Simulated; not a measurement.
Relaxing a trial structure of CH4AlBCl+

The starting geometry of this gas-phase singlet was optimised with GFN2-xTB.

```csv
atom,x (Å),y (Å),z (Å)
C,0.9328,0.8044,-1.3528
Al,1.3442,2.9643,-1.2366
B,0.5269,0.1422,-0.1716
Cl,0.6891,3.9802,-2.8131
H,1.9324,0.5650,-1.7405
H,0.2099,-0.3794,0.8006
H,0.2294,0.8780,-2.1933
H,2.1342,3.1958,0.0289
```

Question: Predict what it relaxes into with r2SCAN-D4/def2-SVP.

Answer: A new bond forms, giving a structure with Cl4 bridging B3 and Al2, given below by its coordinates. Distances that change by over a tenth: C1–Al2 (2.20 → 1.94 Å), Al2–Cl4 (1.99 → 2.34 Å). Contacts that close: B3–Cl4 (4.66 → 1.90 Å).

The energy falls by 0.81 eV over 38 steps:

```
step  E − E(last) (eV)
   1             0.808
   5             0.572
   9             0.566
  13             0.559
  17             0.548
  22             0.504
  26             0.419
  30             0.097
  34             0.002
  38             0.000
```

Final geometry (Å):

```tsv
atom	x (Å)	y (Å)	z (Å)
C	1.3850	0.7463	-1.2702
Al	1.8525	2.6303	-1.2352
B	0.0096	1.0223	-0.6738
Cl	-0.4742	2.8050	-1.1108
H	1.9673	-0.1059	-0.8951
H	-0.7409	0.4915	0.0866
H	1.2701	0.6454	-2.3758
H	2.7295	3.9154	-1.2042
```

No frequencies were run, so the end isn't proven a minimum. Run with an electronic-structure code, 71 s on 2 threads of Intel(R) Xeon(R) Platinum 8259CL CPU @ 2.50GHz (Skylake/Cascade Lake) (shared host).
